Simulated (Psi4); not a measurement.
HCl3HfO, singlet, geometry from GFN2-xTB (such geometries of metal compounds can be far from the true shape) (core potentials on Hf).

Input for Psi4:
```
memory 2 GB

molecule {
0 1
  Hf   -0.14925711    0.14034048    0.03130687
  Cl    1.67998636    1.13370639   -0.80467477
  Cl    0.56239264   -0.67929444    1.99434686
  Cl   -0.64878279   -1.60501277   -1.29865558
  O    -1.72626897    1.07595861    0.00766214
  H    -2.53447159    0.84803059   -0.46267216
}

set basis def2-svp

energy('scf')
print_variables()
```

Q: Predict the nuclear repulsion energy from HF/def2-SVP (Psi4).

A: 377.4404 Eh

Q: Predict the dipole moment from HF/def2-SVP.

A: 2.75 D

Q: Estimate the number of basis functions that HF/def2-SVP returns for this input.

A: 105

Q: Give the total energy at the level HF/def2-SVP.

A: -40850.3180 eV
